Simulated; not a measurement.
Born–Oppenheimer molecular dynamics of CH5BOSi (9 atoms, charge 0, multiplicity 1). It starts from a relaxed structure.

All numbers below come from an electronic-structure code, RKS B3LYP-D4/def2-SVP.

```json
{
 "ensemble": "NVT, Langevin thermostat",
 "time step": "1 fs",
 "steps asked": "300",
 "set temperature": "1000 K",
 "friction": "0.005 /fs",
 "seed": "493181"
}
```

First frame:

```xyz
9
Properties=species:S:1:pos:R:3
B -0.803 1.132 0.186
C 0.573 0.653 -0.182
O 0.814 -0.219 -1.328
Si 0.293 -1.222 -0.084
H -1.760 0.833 -0.487
H -0.941 1.744 1.217
H 1.503 0.992 0.299
H -1.002 -1.909 -0.257
H 1.323 -2.003 0.634
```

What does the run give?

The run went to its last step.

```
steps done                                               : 300
time covered                                             : 300 fs
mean temperature over the second half                    : 680 K
spread of the potential energy over the second half      : 17.7 meV per atom
mean potential energy of the second half above the start : 61.0 meV per atom
```

The mean temperature of the second half is 32 % below the set value. A run of 0.3 ps of so small a system gives no equilibrium averages.

What happens to the structure?

The same pairs are bonded in the first frame and the last. Pairs count as bonded within 1.25 times the sum of covalent radii (0.12 Å more for H–H). The details hang on the random start.

How do temperature and energy run in time?


```json
{"time (fs)": "0.0", "T (K)": "889", "potential energy less start (eV)": "0.000"}
{"time (fs)": "10.0", "T (K)": "416", "potential energy less start (eV)": "0.554"}
{"time (fs)": "20.0", "T (K)": "545", "potential energy less start (eV)": "0.305"}
{"time (fs)": "30.0", "T (K)": "540", "potential energy less start (eV)": "0.337"}
{"time (fs)": "40.0", "T (K)": "524", "potential energy less start (eV)": "0.487"}
{"time (fs)": "50.0", "T (K)": "515", "potential energy less start (eV)": "0.614"}
{"time (fs)": "60.0", "T (K)": "661", "potential energy less start (eV)": "0.451"}
{"time (fs)": "70.0", "T (K)": "491", "potential energy less start (eV)": "0.591"}
{"time (fs)": "80.0", "T (K)": "526", "potential energy less start (eV)": "0.544"}
{"time (fs)": "90.0", "T (K)": "343", "potential energy less start (eV)": "0.658"}
{"time (fs)": "100.0", "T (K)": "599", "potential energy less start (eV)": "0.351"}
{"time (fs)": "110.0", "T (K)": "391", "potential energy less start (eV)": "0.629"}
{"time (fs)": "120.0", "T (K)": "560", "potential energy less start (eV)": "0.301"}
{"time (fs)": "130.0", "T (K)": "415", "potential energy less start (eV)": "0.368"}
{"time (fs)": "140.0", "T (K)": "357", "potential energy less start (eV)": "0.322"}
{"time (fs)": "150.0", "T (K)": "454", "potential energy less start (eV)": "0.225"}
{"time (fs)": "160.0", "T (K)": "263", "potential energy less start (eV)": "0.504"}
{"time (fs)": "170.0", "T (K)": "498", "potential energy less start (eV)": "0.397"}
{"time (fs)": "180.0", "T (K)": "518", "potential energy less start (eV)": "0.425"}
{"time (fs)": "190.0", "T (K)": "620", "potential energy less start (eV)": "0.493"}
{"time (fs)": "200.0", "T (K)": "715", "potential energy less start (eV)": "0.567"}
{"time (fs)": "210.0", "T (K)": "683", "potential energy less start (eV)": "0.533"}
{"time (fs)": "220.0", "T (K)": "597", "potential energy less start (eV)": "0.576"}
{"time (fs)": "230.0", "T (K)": "695", "potential energy less start (eV)": "0.465"}
{"time (fs)": "240.0", "T (K)": "661", "potential energy less start (eV)": "0.615"}
{"time (fs)": "250.0", "T (K)": "851", "potential energy less start (eV)": "0.598"}
{"time (fs)": "260.0", "T (K)": "798", "potential energy less start (eV)": "0.821"}
{"time (fs)": "270.0", "T (K)": "828", "potential energy less start (eV)": "0.643"}
{"time (fs)": "280.0", "T (K)": "947", "potential energy less start (eV)": "0.547"}
{"time (fs)": "290.0", "T (K)": "788", "potential energy less start (eV)": "0.617"}
{"time (fs)": "300.0", "T (K)": "695", "potential energy less start (eV)": "0.865"}
```

Time of the run: 16 min on 1 thread of Arm Neoverse V1, with other jobs on the host, peak memory 0.15 GiB.
